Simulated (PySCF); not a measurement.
## [Eu(Cp)]2+ at several levels of theory

Computed with PySCF 2.14.0 (density fitting, no spin-orbit coupling) at the geometry relaxed with PBE0:

```xyz
11
[Eu(Cp)]2+ (singlet in the valence; each metal's 4f electrons, 6 of them, lie in its core potential, out of spins and levels)
Eu    0.0000    0.0000   -0.6267
C     1.2101    0.0000    1.6129
C     0.3739    1.1509    1.6129
C    -0.9790    0.7113    1.6129
C    -0.9790   -0.7113    1.6129
C     0.3739   -1.1509    1.6129
H     2.3046    0.0000    1.6592
H     0.7122    2.1918    1.6592
H    -1.8644    1.3546    1.6592
H    -1.8644   -1.3546    1.6592
H     0.7121   -2.1918    1.6592
```

```
 level                                              basis    state  HOMO (eV)  gap (eV)  charge on Eu1 (e)  population of f-type functions on Eu1 (polarisation alone where 4f lies in the core)  dipole about the centre of mass (D)  largest force component (eV/Å)
  PBE0  Eu lcecp-1-SVP with ECP52, C def2-SVP, H def2-SVP  singlet     -17.07      4.84               1.52                                                                                  0.03                                 2.97                            0.00
 B3LYP                                           the same  singlet     -16.80      4.29               1.45                                                                                  0.03                                 2.85                            0.57
revPBE                                           the same  singlet     -16.08      2.98               1.43                                                                                  0.03                                 2.53                            0.52
```

In the lcecp rows the 4f levels are missing from HOMO and gap, and the state counts the valence alone.

Charges are Mulliken's, which hang on the basis. The relaxation used the grid (50, 194), these runs (75, 302) or, all-electron (x2c bases, spin-free X2C Hamiltonian), (99, 590).

What does PBE0 with Eu lcecp-1-TZVP with ECP52, C def2-TZVP, H def2-TZVP give here?

state singlet, HOMO (eV) -16.91, gap (eV) 4.82, charge on Eu1 (e) 1.73, population of f-type functions on Eu1 (polarisation alone where 4f lies in the core) 0.03, dipole about the centre of mass (D) 2.81, largest force component (eV/Å) 0.35. Time: 24 s on 2 threads of Arm Neoverse V2, with other jobs on the host, from free ions and atoms.

In the first row's basis the gap widens with exact exchange: 3.0 eV for revPBE (none); 4.3 to 4.8 eV for B3LYP, PBE0 (a fixed share).

An lcecp potential fixes the number of 4f electrons, so in runs with it no electron can move into or out of that shell.
